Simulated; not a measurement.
Species: Am3+. Configuration: [Rn] 5f6 (the NIST ground configuration). All-electron calculation, scalar-relativistic Kohn-Sham, r2SCAN, spin-polarised, spherical densities, finite nucleus; open shells are filled with parallel spins first (spin-orbit coupling, left out, can overturn this in heavy ions); meta-GGA in the generalised Kohn-Sham scheme; Fermi nuclear charge, rms radius 5.9048 fm. Program: a radial shooting solver on a logarithmic mesh with Libxc functionals.

X-ray form factor f0, the Fourier transform of the density (f0(0) = 92):

sin(theta)/lambda (1/angstrom)  f0 (electrons)
0.05                                    91.084
0.1                                     88.509
0.15                                    84.720
0.2                                     80.273
0.25                                    75.663
0.3                                     71.230
0.4                                     63.461
0.5                                     57.138
0.6                                     51.855
0.8                                     43.346
1                                       36.862
1.25                                    30.633
1.5                                     25.642
2                                       18.518

The calculation behind this took 0.42 s (wall time) on one thread of Arm Neoverse N1. The host was shared with other jobs, which can slow a run.
